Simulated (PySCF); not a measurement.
The PySCF input:
```python
from pyscf import gto, scf, dft

mol = gto.M(
    atom='''
Cl   -0.00000000   -0.00000000   -1.69095804
I     0.00000000    0.00000000    0.54238277
''',
    basis='6-311g**',
    charge=1,
    spin=1,
    verbose=4,
)

mf = dft.UKS(mol)
mf.xc = 'scan'
mf.kernel()
mf.analyze()
```

Problem. What is the computed total energy (SCAN/6-311G** in PySCF)?

Solution. -7379.8389 Eh

Problem. What is the nuclear repulsion energy at this geometry?

Solution. 213.4867 Eh

The total energy is non-relativistic, with all electrons of iodine included, and belongs to the state on which the SCF converged, which isn't shown to be the lowest. The nuclear repulsion depends only on the nuclear charges and positions, not on the functional or basis.
